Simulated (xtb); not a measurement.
lithium hydride (HLi), singlet, from a rough starting geometry (GFN-xTB shapes and energies of metal compounds can be far from the true ones).

xtb was given this input:
```
$ xtb mol.xyz --gfn 2 --opt vtight --json

# file mol.xyz
2

Li    -0.01451621    -0.03269899     0.86471490
H     -0.00470388    -0.06833039    -0.77888048
```

Task: What does this run give for the dipole moment, HOMO-LUMO gap, total energy at the end of the optimisation?

Result: 
The dipole moment comes out as 5.64 D. The HOMO-LUMO gap comes out as 5.66 eV. The total energy at the end of the optimisation comes out as -0.783797 Ha.
